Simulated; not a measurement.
Input (wB97X-V/def2-TZVPD):

Input:
```yaml
crystal:
  periodic: [false, false, false]
  atoms:
    - {symbol: C, position_ang: [-1.22816544, -0.29876083, 1.31132917]}
    - {symbol: C, position_ang: [-0.70120989, -0.33617771, -0.12678135]}
    - {symbol: C, position_ang: [-1.04199170, 0.97527270, -0.84060954]}
    - {symbol: C, position_ang: [-1.33833065, -1.51023594, -0.87726181]}
    - {symbol: C, position_ang: [0.83448421, -0.54844468, -0.11734888]}
    - {symbol: C, position_ang: [1.60370103, 0.48894394, 0.57460521]}
    - {symbol: C, position_ang: [2.52145517, 1.38723757, 0.34344096]}
    - {symbol: H, position_ang: [-0.99297937, -1.22556584, 1.83985950]}
    - {symbol: H, position_ang: [-0.78453994, 0.52740546, 1.86924280]}
    - {symbol: H, position_ang: [-2.31288118, -0.17260610, 1.31972479]}
    - {symbol: H, position_ang: [-2.12326194, 1.12410182, -0.87259641]}
    - {symbol: H, position_ang: [-0.59577313, 1.82948164, -0.33004483]}
    - {symbol: H, position_ang: [-0.67323926, 0.96858380, -1.86922338]}
    - {symbol: H, position_ang: [-2.42456597, -1.40388079, -0.90836914]}
    - {symbol: H, position_ang: [-1.10828119, -2.46058297, -0.38993316]}
    - {symbol: H, position_ang: [-0.97741711, -1.56306067, -1.90703791]}
    - {symbol: H, position_ang: [1.04689746, -1.52074126, 0.34020614]}
    - {symbol: H, position_ang: [1.18952846, -0.61213967, -1.15900952]}
    - {symbol: H, position_ang: [2.90870032, 2.04179652, 1.11768995]}
    - {symbol: H, position_ang: [2.94815669, 1.52019792, -0.65475142]}
basis:
  gaussian:
    orbitals: def2-TZVPD
hamiltonian:
  xc: {name: wB97X-V}
magnetization: {spin_polarized: true, initial_magnetization: 1}
output: {forces: true}
```

Output:

```
Functional definition: wB97X-V
integrals: 0.60 GiB planned
1881 factors; their error is unknown
integrals: 0.64 GiB planned
767 factors; integrals over basis functions are off by at most 3.4e-6 eV
0.65 GiB of the device are held for the grids
3.30 GiB of device memory are held for the factors and their scratch space
mean field: 5.16 GiB planned
mean field evaluation 1: about -7462.2114 eV, gradient 3.9e1 eV
mean field evaluation 2: about -7466.3333 eV, gradient 2.7e1 eV
mean field evaluation 4: about -7469.6135 eV, gradient 1.8e0 eV
mean field evaluation 8: about -7469.6468 eV, gradient 2.3e-1 eV
mean field evaluation 16: about -7469.5868 eV, gradient 5.0e-3 eV
mean field -7469.58674702 eV, -274.5022498853 hartree, gradient 3.2e-5 eV, S^2 0.759203; 0 other end points of the search recorded, 0 dependent functions left out
the calculation of the forces begins
reference -7469.58674446 eV, -274.5022497913 hartree; 28, 27 occupied and 348, 349 virtual orbitals, 1881 factors
Total energy: -7469.58674446 eV, -274.5022497913 hartree
Atom 0 at    -1.228165    -0.298761     1.311329 Å, force     0.037193    -0.005290    -0.101028 eV/Å
Atom 1 at    -0.701210    -0.336178    -0.126781 Å, force     0.085878     0.015347     0.017875 eV/Å
Atom 2 at    -1.041992     0.975273    -0.840610 Å, force     0.021694    -0.096186     0.046439 eV/Å
Atom 3 at    -1.338331    -1.510236    -0.877262 Å, force     0.049448     0.078263     0.050183 eV/Å
Atom 4 at     0.834484    -0.548445    -0.117349 Å, force    -0.257119    -0.158375    -0.134103 eV/Å
Atom 5 at     1.603701     0.488944     0.574605 Å, force     0.010064     0.120392     0.166487 eV/Å
Atom 6 at     2.521455     1.387238     0.343441 Å, force     0.071156     0.054994    -0.053499 eV/Å
Atom 7 at    -0.992979    -1.225566     1.839859 Å, force     0.027983    -0.094706     0.040684 eV/Å
Atom 8 at    -0.784540     0.527405     1.869243 Å, force     0.044839     0.088959     0.049009 eV/Å
Atom 9 at    -2.312881    -0.172606     1.319725 Å, force    -0.103649     0.013509    -0.010948 eV/Å
Atom 10 at    -2.123262     1.124102    -0.872596 Å, force    -0.106083     0.006009     0.003461 eV/Å
Atom 11 at    -0.595773     1.829482    -0.330045 Å, force     0.047092     0.086645     0.063380 eV/Å
Atom 12 at    -0.673239     0.968584    -1.869223 Å, force     0.039317    -0.012349    -0.100793 eV/Å
Atom 13 at    -2.424566    -1.403881    -0.908369 Å, force    -0.101447     0.020452     0.003212 eV/Å
Atom 14 at    -1.108281    -2.460583    -0.389933 Å, force     0.026462    -0.083797     0.054951 eV/Å
Atom 15 at    -0.977417    -1.563061    -1.907038 Å, force     0.040533     0.005290    -0.095944 eV/Å
Atom 16 at     1.046897    -1.520741     0.340206 Å, force     0.023109    -0.068885     0.047154 eV/Å
Atom 17 at     1.189528    -0.612140    -1.159010 Å, force     0.028184     0.013520    -0.065905 eV/Å
Atom 18 at     2.908700     2.041797     1.117690 Å, force     0.015196     0.035642     0.083778 eV/Å
Atom 19 at     2.948157     1.520198    -0.654751 Å, force     0.000150    -0.019434    -0.064393 eV/Å
Dipole moment:    -0.069944    -0.076636    -0.137793 e Å
```

It need not be the lowest isomer of its formula.
